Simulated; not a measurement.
Input (CCSD(T)/def2-TZVPPD):
A basis named .json is the Basis Set Exchange file of that set.

Input:
```yaml
crystal:
  periodic: [false, false, false]
  atoms:
    - {symbol: Pd, position_ang: [0.00000000, 0.00000000, 0.00000000]}
basis:
  gaussian:
    orbitals: def2-TZVPPD.json
total_charge: -1
magnetization: {spin_polarized: true, initial_magnetization: 1}
correlation: {method: ccsd_t, electrons: outside_noble_gas}
scf: {lower_state_search: full}
```

End of the output:

```
mean field evaluation 2816: about -3456.5358 eV, gradient 2.6e-2 eV
mean field evaluation 2848: about -3456.5350 eV, gradient 1.0e-3 eV
mean field evaluation 2880: about -3454.6658 eV, gradient 9.8e-3 eV
mean field evaluation 2912: about -3454.5544 eV, gradient 7.6e-3 eV
mean field evaluation 2944: about -3454.7661 eV, gradient 2.0e-1 eV
mean field evaluation 2976: about -3454.6658 eV, gradient 3.3e-3 eV
mean field evaluation 3008: about -3455.5936 eV, gradient 4.8e-3 eV
mean field evaluation 3040: about -3455.5678 eV, gradient 4.5e-2 eV
mean field evaluation 3072: about -3454.5854 eV, gradient 3.7e0 eV
mean field evaluation 3104: about -3456.5332 eV, gradient 5.5e-2 eV
mean field -3456.55494078 eV, -127.0260511367 hartree, gradient 7.8e-6 eV, S^2 0.991494; 45 other end points of the search recorded, 0 dependent functions left out
determinant -3456.55494078 eV, -127.0260511367 hartree, with singles and doubles -3465.64026223 eV, -127.3599305417 hartree
determinant -3456.55074871 eV, -127.0258970807 hartree, with singles and doubles -3465.64173362 eV, -127.3599846143 hartree
determinant -3456.54104091 eV, -127.0255403259 hartree, with singles and doubles -3465.64469084 eV, -127.3600932900 hartree
determinant -3456.53581838 eV, -127.0253484012 hartree, with singles and doubles -3465.64883219 eV, -127.3602454819 hartree
determinant -3456.53501392 eV, -127.0253188378 hartree, with singles and doubles -3465.64898786 eV, -127.3602512026 hartree
determinant -3455.90670491 eV, -127.0022289079 hartree, with singles and doubles -3465.48736847 eV, -127.3543117997 hartree
determinant -3455.70863767 eV, -126.9949500711 hartree, with singles and doubles -3465.45139071 eV, -127.3529896412 hartree
determinant -3455.59364996 eV, -126.9907243506 hartree, with singles and doubles -3463.71444253 eV, -127.2891579732 hartree
determinant -3455.56644084 eV, -126.9897244340 hartree, with singles and doubles -3463.68576196 eV, -127.2881039816 hartree
determinant -3455.50486934 eV, -126.9874617228 hartree, with singles and doubles -3463.62238361 eV, -127.2857748702 hartree
determinant -3454.81793505 eV, -126.9622173534 hartree, with singles and doubles -3463.54873465 eV, -127.2830683206 hartree
determinant -3454.80224514 eV, -126.9616407597 hartree, with singles and doubles -3463.51224701 eV, -127.2817274245 hartree
determinant -3454.74857756 eV, -126.9596685125 hartree, with singles and doubles -3463.40415909 eV, -127.2777552668 hartree
determinant -3454.72508729 eV, -126.9588052611 hartree, with singles and doubles -3463.48853644 eV, -127.2808560774 hartree
determinant -3454.66580155 eV, -126.9566265504 hartree, with singles and doubles -3463.43525673 eV, -127.2788980841 hartree
determinant -3454.57609307 eV, -126.9533298244 hartree, with singles and doubles -3463.74179648 eV, -127.2901632122 hartree
determinant -3454.55439193 eV, -126.9525323223 hartree, with singles and doubles -3463.32277700 eV, -127.2747645302 hartree
determinant -3453.51671660 eV, -126.9143984575 hartree, with singles and doubles -3461.49051519 eV, -127.2074301508 hartree
determinant -3453.43782401 eV, -126.9114992081 hartree, with singles and doubles -3461.37734485 eV, -127.2032712174 hartree
determinant -3456.55494078 eV, -127.0260511367 hartree, with singles and doubles -3465.64161379 eV, -127.3599802105 hartree
determinant -3456.55074871 eV, -127.0258970807 hartree, with singles and doubles -3465.64216378 eV, -127.3600004225 hartree
determinant -3456.54104091 eV, -127.0255403259 hartree, with singles and doubles -3465.64485376 eV, -127.3600992772 hartree
determinant -3456.53581838 eV, -127.0253484012 hartree, with singles and doubles -3465.64885786 eV, -127.3602464251 hartree
determinant -3456.53501392 eV, -127.0253188378 hartree, with singles and doubles -3465.64938851 eV, -127.3602659261 hartree
determinant -3455.90670491 eV, -127.0022289079 hartree, with singles and doubles -3465.48784571 eV, -127.3543293378 hartree
determinant -3455.70863767 eV, -126.9949500711 hartree, with singles and doubles -3465.45358904 eV, -127.3530704284 hartree
mean field evaluation 3136: about -3456.5332 eV, gradient 5.5e-2 eV
4 core orbitals not correlated
reference -3456.53581838 eV, -127.0253484012 hartree; 6, 5 occupied and 46, 47 virtual orbitals, 404 factors
second order -9.48730263 eV of doubles, -0.00000000 eV of singles
coupled cluster: 0.12 GiB planned
cycle   1  -9.11303692 eV  change    2.6e-6 eV  update   2.1e-6
perturbative correction -0.40555128 eV, -0.0149037345 hartree
Total energy: -3466.05440657 eV, -127.3751500654 hartree
```
